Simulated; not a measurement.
## Nudged elastic band run: BF2H3O

The input (input.yaml):

```yaml
crystal:
  periodic: [false, false, false]
  atoms:
    - { symbol: B, position_ang: [-0.112566, -0.493415, -0.124502] }
    - { symbol: F, position_ang: [-0.003998, -0.769455, 1.17406] }
    - { symbol: O, position_ang: [0.953614, -0.496406, -0.944626] }
    - { symbol: H, position_ang: [1.781022, -0.707754, -0.493798] }
    - { symbol: F, position_ang: [-1.310737, -0.220719, -0.609169] }
    - { symbol: H, position_ang: [0.221952, 2.371989, 0.820149] }
    - { symbol: H, position_ang: [0.189013, 1.889359, 1.407187] }
basis:
  gaussian: { orbitals: def2-SVP }
hamiltonian:
  xc: b3lyp
  dispersion: d4
neb:
  order_check: false
  images: 1
  f_tol: 0.05
  max_iterations: 60
  climbing: false
  final_atoms:
    - { symbol: B, position_ang: [-0.20177894, 0.59788813, -0.48905061] }
    - { symbol: F, position_ang: [0.33394291, -0.00523102, 2.282414] }
    - { symbol: O, position_ang: [1.05786031, 0.12771571, -0.27186142] }
    - { symbol: H, position_ang: [1.18458898, -0.7760329, -0.60171049] }
    - { symbol: F, position_ang: [-1.09284188, -0.18472154, -1.08416809] }
    - { symbol: H, position_ang: [-0.47890311, 1.71687108, -0.16391928] }
    - { symbol: H, position_ang: [0.91543173, 0.09710954, 1.55759688] }
  initial_path:
    images:
      - { positions_ang: [[-0.112566, -0.493415, -0.124502], [-0.003998, -0.769455, 1.17406], [0.953614, -0.496406, -0.944626], [1.781022, -0.707754, -0.493798], [-1.310737, -0.220719, -0.609169], [0.221952, 2.371989, 0.820149], [0.189013, 1.889359, 1.407187]] }
      - { positions_ang: [[-0.00083707, -0.00544132, 0.00842363], [0.02162378, 0.03204342, 1.6778518], [1.21064341, -0.01350286, -0.71293637], [1.51466619, -0.96671477, -0.85057674], [-1.15268507, -0.02752263, -0.63580942], [0.0628671, 1.41754406, 0.44557626], [0.06202166, 1.1371931, 1.29677184]] }
      - { positions_ang: [[-0.20177894, 0.59788813, -0.48905061], [0.33394291, -0.00523102, 2.282414], [1.05786031, 0.12771571, -0.27186142], [1.18458898, -0.7760329, -0.60171049], [-1.09284188, -0.18472154, -1.08416809], [-0.47890311, 1.71687108, -0.16391928], [0.91543173, 0.09710954, 1.55759688]] }
```

Command:

```bash
$ dft run input.yaml --threads 1 --pin off --max-ram 2048MiB --backend cpu --events-out ev --progress --plain --runs-dir out
```

Output, in part (warnings, iteration lines, the closing report on the highest movable image, with atoms numbered from 0):

```
NEB end point (image 0): max|allowed force component| = 2.685e-2 eV/Å (the criterion of neb.relax_end_points is 1.000e-2)
NEB end point (image 2): max|allowed force component| = 2.227e-2 eV/Å (the criterion of neb.relax_end_points is 1.000e-2)
NEB iter   1: max|band force component| = 4.565e0 eV/Å  barrier→ = 3.5472 eV  barrier← = 2.3500 eV  Δτ_max = 0.1908 Å  (73 SCF iters)
NEB iter   2: max|band force component| = 1.253e0 eV/Å  barrier→ = 2.3398 eV  barrier← = 1.1427 eV  Δτ_max = 0.0996 Å  (34 SCF iters)
NEB iter   3: max|band force component| = 7.006e-1 eV/Å  barrier→ = 2.2701 eV  barrier← = 1.0729 eV  Δτ_max = 0.0405 Å  (29 SCF iters)
NEB iter   4: max|band force component| = 3.664e-1 eV/Å  barrier→ = 2.2273 eV  barrier← = 1.0301 eV  Δτ_max = 0.1024 Å  (29 SCF iters)
NEB iter   5: max|band force component| = 3.913e-1 eV/Å  barrier→ = 2.1512 eV  barrier← = 0.9540 eV  Δτ_max = 0.0524 Å  (27 SCF iters)
NEB iter   6: max|band force component| = 4.187e-1 eV/Å  barrier→ = 2.0989 eV  barrier← = 0.9018 eV  Δτ_max = 0.0262 Å  (29 SCF iters)
NEB iter   7: max|band force component| = 3.885e-1 eV/Å  barrier→ = 2.0857 eV  barrier← = 0.8885 eV  Δτ_max = 0.0262 Å  (29 SCF iters)
NEB iter   8: max|band force component| = 3.279e-1 eV/Å  barrier→ = 2.0718 eV  barrier← = 0.8746 eV  Δτ_max = 0.0261 Å  (30 SCF iters)
NEB iter   9: max|band force component| = 3.081e-1 eV/Å  barrier→ = 2.0550 eV  barrier← = 0.8578 eV  Δτ_max = 0.0519 Å  (30 SCF iters)
NEB iter  10: max|band force component| = 2.221e-1 eV/Å  barrier→ = 2.0317 eV  barrier← = 0.8346 eV  Δτ_max = 0.0440 Å  (28 SCF iters)
NEB iter  11: max|band force component| = 1.392e-1 eV/Å  barrier→ = 2.0213 eV  barrier← = 0.8241 eV  Δτ_max = 0.0273 Å  (30 SCF iters)
NEB iter  12: max|band force component| = 6.333e-2 eV/Å  barrier→ = 2.0170 eV  barrier← = 0.8198 eV  Δτ_max = 0.0095 Å  (29 SCF iters)
NEB iter  13: max|band force component| = 5.450e-2 eV/Å  barrier→ = 2.0248 eV  barrier← = 0.8276 eV  Δτ_max = 0.0063 Å  (31 SCF iters)
NEB iter  14: max|band force component| = 1.034e-1 eV/Å  barrier→ = 2.0275 eV  barrier← = 0.8303 eV  Δτ_max = 0.0032 Å  (30 SCF iters)
NEB iter  15: max|band force component| = 1.147e-2 eV/Å  barrier→ = 2.0270 eV  barrier← = 0.8298 eV  Δτ_max = 0.0000 Å  (48 SCF iters)
Total energy: -8201.98379569 eV, -301.4173449873 hartree
Atom 0 at     0.029194     0.095402     0.170741 Å, force     0.333587    -1.329811     1.035040 eV/Å
Atom 1 at    -0.016491    -0.208543     1.629616 Å, force    -0.586337    -0.779737    -1.439847 eV/Å
Atom 2 at     1.282542    -0.038969    -0.353033 Å, force     0.143803    -0.696519    -0.558847 eV/Å
Atom 3 at     1.229167    -0.810366    -0.933480 Å, force     0.475089    -0.002608    -0.258625 eV/Å
Atom 4 at    -1.030733    -0.145156    -0.630206 Å, force    -0.098283     0.007169     0.866373 eV/Å
Atom 5 at    -0.094770     1.529961     0.332517 Å, force     0.929752     0.346295     1.147025 eV/Å
Atom 6 at     0.319390     1.151271     1.013147 Å, force    -1.197611     2.455211    -0.791119 eV/Å
Dipole moment:     0.058930     0.178465    -0.187485 e Å
```

It converged. Neighbouring images differ by up to 2.0 eV, so the band resolves the path poorly. No image climbed, so the highest image needn't sit at the top of the path. So few images can step over the top or miss a turn of the path. The orbitals stay closed-shell, which can raise the energy where a bond breaks towards radicals; this wasn't checked here.

Final band (atoms are numbered from 1 in the order of the input):

| image | path coordinate (Å) | energy (eV) | B1–F2 (Å) | H6–H7 (Å) | B1–H6 (Å) |
| --- | --- | --- | --- | --- | --- |
| 0 | 0.00 | 0.00 | 1.33 | 0.76 | 3.04 |
| 1 | 1.98 | 2.03 | 1.49 | 0.88 | 1.45 |
| 2 | 3.96 | 1.20 | 2.89 | 2.74 | 1.20 |

Time of the run: 46 s on 1 thread of Intel(R) Xeon(R) Platinum 8175M CPU @ 2.50GHz (Skylake/Cascade Lake) (shared host), peak memory 0.14 GiB.
